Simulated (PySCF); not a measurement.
**Two-component Hartree-Fock for Bh⁹⁸⁺ (bohrium, charge +98)**

Start: [He] 2s2 2p5; 2p1/2 filled at m_j = -1/2, +1/2; 2p3/2 filled at m_j = -1/2, +1/2, +3/2. Calculated with PySCF 2.14 in an even-tempered Gaussian basis (16 s from 110 bohr⁻², ratio 2.4; 14 p from 140 bohr⁻², ratio 2.4; 5 d from 480 bohr⁻², ratio 2.6; 4 f from 720 bohr⁻², ratio 2.6): generalised Hartree-Fock with the X2C-1e Hamiltonian and a Gaussian nucleus; one run each with spin-orbit coupling (SO) switched off, then screened by Boettger's factors.

```tsv
spinor shell	electrons	ε, spin-free (eV)	ε, screened SO (eV)	weight of nominal j (screened SO)	rms radius, screened SO (bohr)
1s1/2	2	-182329.2	-182111.4	1.000	0.0118
2s1/2	2	-45293.1	-45231.5	1.000	0.0475
2p1/2	2	-37815.6	-44445.0	1.000	0.0390
2p3/2	3	-37815.6	-35783.7	1.000	0.0501
```

```csv
quantity,spin-free,screened SO
E (hartree),-24617.85394,-24888.58509
M_J,3/2,3/2
⟨J²⟩,3.750,3.750
⟨L²⟩,2.000,2.158
⟨S²⟩,0.750,0.908
```

Each row is a mean over spinors that exchange with the open shell spreads, by up to 107.60 eV (2s1/2).

Breit and QED terms are absent; they matter most for the inner s and p1/2 levels.

Densities and radii are taken from the X2C orbitals without a picture-change correction, which distorts them close to the nucleus.

Without spin-orbit coupling the j labels of p, d and f shells carry no meaning; the spin-free column gives the mean over the occupied spinors of each nl shell.

Run times: of two timed runs behind this, the shorter took 5.5 s of wall time and the longer 5.6 s, on one thread of Arm Neoverse N1. The hosts were shared with other jobs. Work shared with other runs, such as the integrals, isn't counted.
